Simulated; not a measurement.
Polarisability of neutral neptunium, [Rn] 5f4 6d1 7s2, at imaginary frequency. Calculated with a radial shooting solver on a logarithmic mesh with Libxc functionals: scalar-relativistic Kohn-Sham, LDA (Slater exchange, VWN5 correlation), spin-unpolarised, spherical densities, finite nucleus; Fermi nuclear charge, rms radius 5.7436 fm. Response by self-consistent Sternheimer equations with the Hartree and adiabatic LDA kernel, the relativistic mass of each level held fixed and spin-orbit coupling left out.

| w (hartree) | alpha1(iw) (bohr^3) |
|---|---|
| 0.00266 | 143.4 |
| 0.0143 | 140.8 |
| 0.0360 | 129.8 |
| 0.0697 | 109.4 |
| 0.118 | 82.86 |
| 0.186 | 56.55 |
| 0.280 | 36.30 |
| 0.413 | 22.94 |
| 0.605 | 14.57 |
| 0.892 | 9.190 |
| 1.35 | 5.540 |
| 2.12 | 3.045 |
| 3.59 | 1.445 |
| 6.94 | 0.5280 |
| 17.5 | 0.1167 |

Static values: alpha1 = 143.5 bohr^3 (21.27 angstrom^3; uncoupled 290.7). Recommended static value: 151 bohr^3 (Schwerdtfeger and Nagle, 2023 table).

Beside tabulated values, note that spin-unpolarised runs miss the spin-polarisation part of the exchange energy of open shells.

Time and hardware: the run behind this took 1.1 s of wall time on one thread (processor not recorded).
